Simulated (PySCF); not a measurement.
H₄Cl₄Ga₂N₂, singlet, at a GFN2-xTB geometry (such geometries of metal compounds can be far from the true shape), with bond 5-3 at 2.0 times its length; DF-PBE0/3-21G in PySCF.

PySCF was given this input:
```python
from pyscf import gto, scf, dft

mol = gto.Mole()
mol.atom = '''
    Ga    1.43920067   -0.03095582   -0.00387373
    Ga   -1.43919469    0.03098171    0.00553196
    N     0.03113864    1.44933802   -0.01478942
    H     0.04139656    2.05141753   -0.84034859
    H     0.06303804    2.68457532    1.61311516
    Cl    2.38756863   -0.02236163    1.84162503
    Cl    2.35814627   -0.07985367   -1.86329403
    N    -0.03108137   -1.44908992    0.03068180
    H    -0.04721975   -2.07664370   -0.77558659
    H    -0.04109637   -2.04099934    0.86360946
    Cl   -2.37423959    0.08010331    1.85718512
    Cl   -2.37151971    0.02191963   -1.84783897
'''
mol.basis = '3-21g'
mol.verbose = 4
mol.build()

mf = dft.RKS(mol)
mf.xc = 'pbe0'
mf.level_shift = 0.5
mf.max_cycle = 100
mf = mf.density_fit(auxbasis='def2-universal-jkfit')
mf.kernel()
```

What the program printed (banner, timings and long lists left out):

```
PySCF version 2.14.0

[INPUT] verbose = 4
[INPUT] num. atoms = 12
[INPUT] num. electrons = 148
[INPUT] charge = 0
[INPUT] spin (= nelec alpha-beta = 2S) = 0
[INPUT] symmetry False subgroup None
[INPUT] Mole.unit = angstrom
[INPUT] Symbol           X                Y                Z      unit          X                Y                Z       unit  Magmom
[INPUT]  1 Ga     1.439200670000  -0.030955820000  -0.003873730000 AA    2.719695104591  -0.058498021761  -0.007320288781 Bohr   0.0
[INPUT]  2 Ga    -1.439194690000   0.030981710000   0.005531960000 AA   -2.719683804028   0.058546946771   0.010453889332 Bohr   0.0
[INPUT]  3 N      0.031138640000   1.449338020000  -0.014789420000 AA    0.058843501491   2.738851919719  -0.027947953341 Bohr   0.0
[INPUT]  4 H      0.041396560000   2.051417530000  -0.840348590000 AA    0.078228160899   3.876617298832  -1.588028684264 Bohr   0.0
[INPUT]  5 H      0.063038040000   2.684575320000   1.613115160000 AA    0.119124631029   5.073112115567   3.048345859784 Bohr   0.0
[INPUT]  6 Cl     2.387568630000  -0.022361630000   1.841625030000 AA    4.511850814303  -0.042257356399   3.480166930844 Bohr   0.0
[INPUT]  7 Cl     2.358146270000  -0.079853670000  -1.863294030000 AA    4.456250611965  -0.150901566341  -3.521115406237 Bohr   0.0
[INPUT]  8 N     -0.031081370000  -1.449089920000   0.030681800000 AA   -0.058735276876  -2.738383078668   0.057980199009 Bohr   0.0
[INPUT]  9 H     -0.047219750000  -2.076643700000  -0.775586590000 AA   -0.089232395170  -3.924287851303  -1.465646240985 Bohr   0.0
[INPUT] 10 H     -0.041096370000  -2.040999340000   0.863609460000 AA   -0.077660884014  -3.856929773018   1.631985357984 Bohr   0.0
[INPUT] 11 Cl    -2.374239590000   0.080103310000   1.857185120000 AA   -4.486662579200   0.151373317571   3.509571239417 Bohr   0.0
[INPUT] 12 Cl    -2.371519710000   0.021919630000  -1.847838970000 AA   -4.481522750908   0.041422097452  -3.491909575598 Bohr   0.0

nuclear repulsion = 1662.0808154863
number of shells = 66
number of NR pGTOs = 258
number of NR cGTOs = 122
basis = 3-21g
ecp = {}

******** <class 'pyscf.df.df_jk.DFRKS'> ********
method = DFRKS
initial guess = minao
damping factor = 0
level_shift factor = 0.5
DIIS = <class 'pyscf.scf.diis.CDIIS'>
diis_start_cycle = 1
diis_space = 8
diis_damp = 0
SCF conv_tol = 1e-09
SCF conv_tol_grad = None
SCF max_cycles = 100
direct_scf = False
XC library pyscf.dft.libxc version 7.1.2
    S. Lehtola, C. Steigemann, M. J. T. Oliveira, and M. A. L. Marques,  SoftwareX 7, 1–5 (2018)
XC functionals = pbe0
    C. Adamo and V. Barone,  J. Chem. Phys. 110, 6158 (1999)
    M. Ernzerhof and G. E. Scuseria,  J. Chem. Phys. 110, 5029 (1999)
radial grids:
    Treutler-Ahlrichs [JCP 102, 346 (1995); DOI:10.1063/1.469408] (M4) radial grids

becke partition: Becke, JCP 88, 2547 (1988); DOI:10.1063/1.454033
pruning grids: <function nwchem_prune>
grids dens level: 3
symmetrized grids: False
atomic radii adjust function: <function treutler_atomic_radii_adjust>
small_rho_cutoff = 0
Set gradient conv threshold to 3.16228e-05
Initial guess from minao.
tot grids = 184368
******** <class 'pyscf.df.df.DF'> ********
auxbasis = def2-universal-jkfit
init E= -5769.27960796604
  HOMO = -0.141296093866591  LUMO = 0.0860159639413953  gap/eV = 6.18548
cycle= 1 E= -5772.90132175508  delta_E= -3.62  |g|= 0.612  |ddm|=  3.2
  HOMO = -0.28645534588755  LUMO = 0.280969751834686  gap/eV = 15.44042
cycle= 2 E= -5773.04414608093  delta_E= -0.143  |g|= 0.249  |ddm|= 1.04
  HOMO = -0.33430236150336  LUMO = 0.287233258575079  gap/eV = 16.91285
cycle= 3 E= -5773.06506927651  delta_E= -0.0209  |g|= 0.0828  |ddm|= 0.325
  HOMO = -0.322627793127001  LUMO = 0.319518683992027  gap/eV = 17.47370
cycle= 4 E= -5773.06862540986  delta_E= -0.00356  |g|= 0.0466  |ddm|= 0.15
  HOMO = -0.325714334570664  LUMO = 0.321855455253348  gap/eV = 17.62127
cycle= 5 E= -5773.06965828885  delta_E= -0.00103  |g|= 0.0193  |ddm|= 0.0697
  HOMO = -0.326299091289206  LUMO = 0.323260217149201  gap/eV = 17.67541
cycle= 6 E= -5773.06993249527  delta_E= -0.000274  |g|= 0.00978  |ddm|= 0.039
  HOMO = -0.326012051520305  LUMO = 0.323761071035381  gap/eV = 17.68123
cycle= 7 E= -5773.07001889183  delta_E= -8.64e-05  |g|= 0.00584  |ddm|= 0.0206
  HOMO = -0.326030206625044  LUMO = 0.324304743755626  gap/eV = 17.69652
cycle= 8 E= -5773.07005129909  delta_E= -3.24e-05  |g|= 0.00354  |ddm|= 0.012
  HOMO = -0.326272151351184  LUMO = 0.324705177583231  gap/eV = 17.71400
cycle= 9 E= -5773.07006387611  delta_E= -1.26e-05  |g|= 0.00237  |ddm|= 0.00765
  HOMO = -0.32619730657832  LUMO = 0.324740290580951  gap/eV = 17.71291
cycle= 10 E= -5773.07006976298  delta_E= -5.89e-06  |g|= 0.00161  |ddm|= 0.00464
  HOMO = -0.326201303484813  LUMO = 0.324788079363131  gap/eV = 17.71432
cycle= 11 E= -5773.07007260199  delta_E= -2.84e-06  |g|= 0.00116  |ddm|= 0.00305
  HOMO = -0.326211828881941  LUMO = 0.324823902312882  gap/eV = 17.71558
cycle= 12 E= -5773.07007401834  delta_E= -1.42e-06  |g|= 0.000819  |ddm|= 0.00204
  HOMO = -0.326212573626745  LUMO = 0.324833953549605  gap/eV = 17.71588
cycle= 13 E= -5773.07007473455  delta_E= -7.16e-07  |g|= 0.000609  |ddm|= 0.00143
  HOMO = -0.326215990272425  LUMO = 0.324828172826092  gap/eV = 17.71581
cycle= 14 E= -5773.07007511109  delta_E= -3.77e-07  |g|= 0.000468  |ddm|= 0.00102
  HOMO = -0.326213317550004  LUMO = 0.324838302677244  gap/eV = 17.71602
cycle= 15 E= -5773.07007531608  delta_E= -2.05e-07  |g|= 0.000333  |ddm|= 0.000728
  HOMO = -0.326217519198111  LUMO = 0.324840626252675  gap/eV = 17.71619
cycle= 16 E= -5773.07007542275  delta_E= -1.07e-07  |g|= 0.00025  |ddm|= 0.000528
  HOMO = -0.326221017869949  LUMO = 0.324842028653114  gap/eV = 17.71633
cycle= 17 E= -5773.07007547919  delta_E= -5.64e-08  |g|= 0.000198  |ddm|= 0.000385
  HOMO = -0.326218557151231  LUMO = 0.324841655546806  gap/eV = 17.71625
cycle= 18 E= -5773.07007551167  delta_E= -3.25e-08  |g|= 0.000146  |ddm|= 0.000285
  HOMO = -0.326220179743773  LUMO = 0.324840231274933  gap/eV = 17.71626
cycle= 19 E= -5773.07007552919  delta_E= -1.75e-08  |g|= 0.000111  |ddm|= 0.000209
  HOMO = -0.326220592984103  LUMO = 0.324840794731141  gap/eV = 17.71628
cycle= 20 E= -5773.07007553875  delta_E= -9.56e-09  |g|= 8.52e-05  |ddm|= 0.000155
  HOMO = -0.326220638709319  LUMO = 0.324841665807809  gap/eV = 17.71631
cycle= 21 E= -5773.07007554407  delta_E= -5.32e-09  |g|= 6.52e-05  |ddm|= 0.000114
  HOMO = -0.326220520057169  LUMO = 0.32484120684872  gap/eV = 17.71629
cycle= 22 E= -5773.07007554706  delta_E= -2.99e-09  |g|= 4.94e-05  |ddm|= 8.53e-05
  HOMO = -0.326220731735482  LUMO = 0.324841018352842  gap/eV = 17.71629
cycle= 23 E= -5773.07007554874  delta_E= -1.68e-09  |g|= 3.77e-05  |ddm|= 6.36e-05
  HOMO = -0.326220843833601  LUMO = 0.324841130884137  gap/eV = 17.71630
cycle= 24 E= -5773.07007554966  delta_E= -9.14e-10  |g|= 2.89e-05  |ddm|= 4.7e-05
  HOMO = -0.326217200552061  LUMO = -0.175160730157918  gap/eV = 4.11046
Extra cycle  E= -5773.07007554855  delta_E= 1.1e-09  |g|= 8.39e-05  |ddm|= 0.000162
converged SCF energy = -5773.07007554855
```
